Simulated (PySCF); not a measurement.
An unknown is described by computed data only.

Formula: C6H11GeNSi.

* Rotational structure: rotational constants A, B, C: 1.673, 0.514, 0.446 GHz [PBE0-D3(BJ)/def2-SVP]
* Triplet: lowest triplet excitation (Tamm–Dancoff): 4.11 eV [TDA CAM-B3LYP/def2-SVPD]
* 13C NMR: chemical shifts (computed TMS as zero) by class: 142.1 (2 C), 132.8 (1 C), 123.5 (2 C), -8.5 (1 C) ppm [GIAO KT3/pcSseg-1]
* UV, strongest line: among the 10 lowest singlet transitions: S5 at 6.94 eV (179 nm, f = 0.619) [TDDFT CAM-B3LYP/def2-SVPD]
* UV, first state: lowest singlet excitation: 4.78 eV (259 nm, f = 0.006) [TDDFT CAM-B3LYP/def2-SVPD]
* Valence photoelectron: vertical ionisation energy: 9.42 eV [ΔSCF CAM-B3LYP/def2-SVPD]
* 1H NMR: chemical shifts (computed TMS as zero) by class: 8.46 (2 H), 7.04 (2 H), 4.63 (2 H), 3.60 (3 H), 0.08 (2 H) ppm [GIAO KT3/pcSseg-1]

The electronic properties come from PySCF, for the isolated species, density fitting. Levels stand in brackets. Isolated species at its PBE0-D3(BJ)/def2-SVP geometry (one conformer only). Relativistic effects, spin–orbit coupling among them, are left out although an element past zinc is present. Each NMR value is the plain mean over a class of atoms that symmetry, rotation or inversion makes alike.

Q: Propose a structure and show how it fits.

A: Numbering: `[GeH3:1][CH2:2][SiH2:3][c:4]1[cH:5][cH:6][n:7][cH:8][cH:9]1`. 6 carbons fall into 4 classes; from least to most shielded: aromatic CH next to a ring nitrogen [C6/C8] (142.1 ppm, 2 C), substituted aromatic carbon [C4] (132.8 ppm), aromatic CH carbon [C5/C9] (123.5 ppm, 2 C), chain sp3 carbon bound to silicon [C2] (-8.5 ppm). Hydrogen classes from least to most shielded: 2 H on 2 like atoms (aromatic CH next to a ring nitrogen), C6/C8 (8.46 ppm), 2 H on 2 aromatic CH carbons, C5/C9 (7.04 ppm), 2 H on an SiH2 silicon, Si3 (4.63 ppm), 3 H on a germanium bonded to C and 3 H, Ge1 (3.60 ppm, a mean of values up to 0.6 ppm apart in this geometry), 2 H on an sp3 carbon bound to silicon, C2 (0.08 ppm). The first electron is taken from the HOMO, whose largest Löwdin shares are 0.53 on the pyridine-type nitrogen, 0.11 on an aromatic CH next to a ring nitrogen, 0.10 on an aromatic CH next to a ring nitrogen and 0.06 on an aromatic CH carbon. The optimised geometry has point group C1 and is an asymmetric top. Structure: `[CH2]([SiH2]c1ccncc1)[GeH3]`. Computed isomers that give other values at the same levels: `[SiH3][C@@H]([GeH3])c1ccccn1` (lowest singlet excitation: 5.15 eV (241 nm, f = 0.005)). The assignments are read from this structure; whether some other isomer fits the data as well wasn't checked. NMR values of atoms bound to Ge lack the spin–orbit term that these neighbours bring.

Shape of the structure used: `[GeH3:1][CH2:2][SiH2:3][c:4]1[cH:5][cH:6][n:7][cH:8][cH:9]1`: Ge1–C2–Si3–C4 54°, C2–Si3–C4–C5 87°.

Wall-clock times with 20 atoms in the input: KT3/pcSseg-1 NMR shielding, 61 s; PBE0-D3(BJ)/def2-SVP geometry optimisation, 5 min; TDDFT CAM-B3LYP/def2-SVPD (2 runs), 14 to 18 min each. They ran on one thread of Arm Neoverse V2 or Intel Xeon at 2.5 GHz. The times give a sense of scale, and aren't a controlled comparison. The hosts were shared, so the times are rough.
